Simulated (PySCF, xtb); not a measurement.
One start, two levels: SiCH2, start arrangement: one intended bridge.

```xyz
4

Si    -0.4241    -1.0433    -0.8514
C      0.1538     0.1817     0.4380
H      0.4697     0.3979     1.4411
H     -0.1993     0.4636    -1.0276
```
Charge 0, spin multiplicity 1.

With GFN2-xTB as run in xtb 6.7.1 the first stationary point (minimum) lies 3.08 eV below the start; the atoms rearrange to a network that is planar, 3 bonds (1 C with 3 neighbours, 1 Si with 1 neighbour), SMILES C=[Si]; point group C2v.

Q: What does PBE0-D3(BJ)/def2-SVP, restricted, density fitting in PySCF give from the same start?

A: The same connectivity: the first stationary point (minimum) lies 2.53 eV below the start; the atoms rearrange to a network that is planar, 3 bonds (1 C with 3 neighbours, 1 Si with 1 neighbour), SMILES C=[Si]; point group C2v.
Distances (Å): Si1–C2 1.712, C2–H3 1.100, C2–H4 1.100; angles (°): Si1–C2–H3 123.5, Si1–C2–H4 123.5, H3–C2–H4 113.0.  Bonds are judged by distance (1.2 times the sum of covalent radii, 1.32 for bridging hydrogen, 1.5 where pieces are held stiffly; atoms across a flat four-ring of two O, N, S or halogen bridges, and doubly bridged s-block atoms, are not joined).
